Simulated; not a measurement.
Reactions of `OB[CH2][AlH2]`.

Gas-phase electronic energies from the program, PBE0-D4/def2-TZVP geometries. CCSD(T)/CBS adds triple-zeta CCSD(T) − MP2 to the extrapolated MP2 energy (def2 sets, frozen cores). This one scheme is used for every species. Functionals use def2-TZVPP. def2 core potentials past Kr. For Ga, Ge, In outer-core shells are correlated without core-valence functions, which leaves a few kJ/mol of doubt a bond. Scalar relativity is left out up to krypton. One conformer a species, not always the lowest.

| reaction | HF/CBS(def2) (kJ/mol) | PBE-D4 (kJ/mol) | CCSD(T)/CBS(def2) (kJ/mol) |
| --- | --- | --- | --- |
| `OB[CH2][AlH2]` + `N=CO` → `O/C=N/[CH2][AlH2]` + `BO` | 108 | 110 | 112 |
| `OB[CH2][AlH2]` + `C[SiH3]` → `[AlH2][CH2][SiH3]` + `CBO` | 7 | 11 | 8 |
| `OB[CH2][AlH2]` + CH₃NH₂ → `C[NH][AlH2]` + `CBO` | -86 | -76 | -80 |
| `OB[CH2][AlH2]` + CH₃OH → `COBO` + `[CH3][AlH2]` | -126 | -107 | -111 |
| `OB[CH2][AlH2]` + `[SiH3]S` → `OBS` + `[AlH2][CH2][SiH3]` | 4 | -1 | 0 |
| `OB[CH2][AlH2]` + `C[B](Cl)[GeH3]` → `C[B]([AlH2])[GeH3]` + `OBCCl` | 207 | 197 | 206 |
| `OB[CH2][AlH2]` + `C[N](C)[GaH2]` → `O[BH][GaH2]` + `CN(C)[CH2][AlH2]` | 186 | 182 | 191 |
| `OB[CH2][AlH2]` + `BC` → `CBCBO` + `[AlH3]` | 5 | 2 | 4 |
| `OB[CH2][AlH2]` + `N=C(N)O` → `N=C(O)[NH][AlH2]` + `CBO` | -99 | -83 | -93 |
| `OB[CH2][AlH2]` + `[InH3]` → `[AlH2][CH2][InH2]` + `BO` | 31 | 31 | 18 |

Largest T1 diagnostic: 0.015, for `C[N](C)[GaH2]`.

Wall-clock times of runs on species here (4 to 15 atoms): PBE-D4/def2-TZVPP single point (27 runs), 0.4 to 5.5 s each; PBE0-D4/def2-TZVP vibrational analysis (23 runs), 6 s to 5.3 min each. They ran on 2 to 4 threads of various AMD EPYC, Arm Neoverse and Intel Xeon processors (where recorded). Some hosts were shared with other jobs. The program was a development build.
